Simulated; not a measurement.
GaCp* (C₁₀H₁₅Ga). Charge 0, multiplicity 3. Geometry PBE-D4/def2-SVP, that of the neutral singlet.

```
atom   x (Å)   y (Å)   z (Å)
 Ga1  -1.229  -0.258   1.678
  C2   2.205   0.333   1.564
  C3   0.973   0.146   0.728
  C4   0.500  -1.101   0.188
  C5   1.155  -2.440   0.367
  C6  -0.659  -0.826  -0.618
  C7  -1.429  -1.826  -1.431
  C8  -0.902   0.592  -0.578
  C9  -1.969   1.322  -1.341
 C10   0.107   1.193   0.253
 C11   0.280   2.661   0.511
 H12   3.103   0.499   0.928
 H13   2.417  -0.554   2.194
 H14   2.120   1.209   2.238
 H15   0.429  -3.272   0.269
 H16   1.639  -2.536   1.360
 H17   1.946  -2.608  -0.396
 H18  -2.497  -1.545  -1.530
 H19  -1.020  -1.910  -2.462
 H20  -1.392  -2.839  -0.985
 H21  -2.882   0.708  -1.468
 H22  -1.619   1.597  -2.361
 H23  -2.268   2.263  -0.838
 H24  -0.684   3.206   0.465
 H25   0.952   3.128  -0.242
 H26   0.726   2.858   1.507
```

At PBE-D4/def2-TZVP the gap within one spin of the charge 0 triplet nearly closes, so an electron or hole may be smeared out by delocalisation error. At PBE0-D4/def2-TZVP a singlet of charge 0 lies 4.30 eV below the triplet at the same geometry.

(1) Estimate the α-spin orbital energies around the gap (eV) with PBE-D4/def2-TZVP, r2SCAN-D4/def2-TZVP, PBE0-D4/def2-TZVP.

Results:

(1) 
```csv
orbital,PBE-D4/def2-TZVP,r2SCAN-D4/def2-TZVP,PBE0-D4/def2-TZVP
HOMO−5,-8.49,-8.77,-9.77
HOMO−4,-8.37,-8.65,-9.61
HOMO−3,-6.20,-6.54,-7.55
HOMO−2,-5.82,-6.03,-6.74
HOMO−1,-5.68,-5.82,-6.55
HOMO,-1.23,-1.38,-2.11
LUMO,-0.91,-0.78,-0.42
LUMO+1,-0.54,-0.37,0.51
LUMO+2,-0.29,-0.04,0.64
LUMO+3,-0.11,0.41,0.87
LUMO+4,0.51,0.96,1.14
LUMO+5,0.88,1.58,1.71
β HOMO,-5.32,-5.35,-5.98
β LUMO,-5.25,-5.02,-4.47
```

Wall time of the runs with 26 atoms in the input: PBE-D4/def2-TZVP single point, 66 s; r2SCAN-D4/def2-TZVP single point, 2.4 min; PBE0-D4/def2-TZVP single point, 2.8 min. They ran on 4 threads of Arm Neoverse V2. Launch command: `dft run in.yaml --threads 4 --pin off --events-out ev --progress --plain --max-ram 6963MiB`. This isn't a like-for-like benchmark. The hosts were shared, and the program was a development build.
